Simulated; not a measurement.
Values are calculated unless marked as measured or tabulated.
Problem. The mean radii <r> (bohr) of the occupied orbitals of an atom or ion are listed with their occupations. Level of theory: scalar-relativistic Kohn-Sham, PBEsol, spin-polarised, spherical densities, finite nucleus; Fermi nuclear charge, rms radius of each element as measured or else 0.836 A^(1/3) + 0.57 fm (a radial shooting solver on a logarithmic mesh with Libxc functionals).

| orbital | occ. | <r> |
|---|---|---|
| 1s up | 1 | 0.01529 |
| 1s down | 1 | 0.01529 |
| 2s up | 1 | 0.06432 |
| 2s down | 1 | 0.06432 |
| 2p up | 3 | 0.05882 |
| 2p down | 3 | 0.05882 |
| 3s up | 1 | 0.1659 |
| 3s down | 1 | 0.1659 |
| 3p up | 3 | 0.1684 |
| 3p down | 3 | 0.1684 |
| 3d up | 5 | 0.1527 |
| 3d down | 5 | 0.1527 |
| 4s up | 1 | 0.3623 |
| 4s down | 1 | 0.3622 |
| 4p up | 3 | 0.3867 |
| 4p down | 3 | 0.3865 |
| 4d up | 5 | 0.4029 |
| 4d down | 5 | 0.4025 |
| 4f up | 7 | 0.4074 |
| 4f down | 7 | 0.4064 |
| 5s up | 1 | 0.7415 |
| 5s down | 1 | 0.7400 |
| 5p up | 3 | 0.8094 |
| 5p down | 1 | 0.8083 |
| 6p up | 1 | 1.420 |

Name the element and its charge. Open shells, if any, are filled with parallel spins first.

Solution. Z = 85, astatine, charge +18: At18+ in [Kr] 4d10 4f14 5s2 5p4 6p1. The 1s radius gives Z: for a bare nucleus <r> = (2 gamma + 1)/(2Z) with gamma = sqrt(1 - (Z/c)^2), 0.01511 bohr for Z = 85, and screening makes it slightly larger (0.01529 here). The occupations add up to 67, and the charge is Z minus that.

Cost: the calculation behind this took 0.27 s of wall time on one thread of Intel Xeon Platinum 8375C. The host was shared with other jobs.
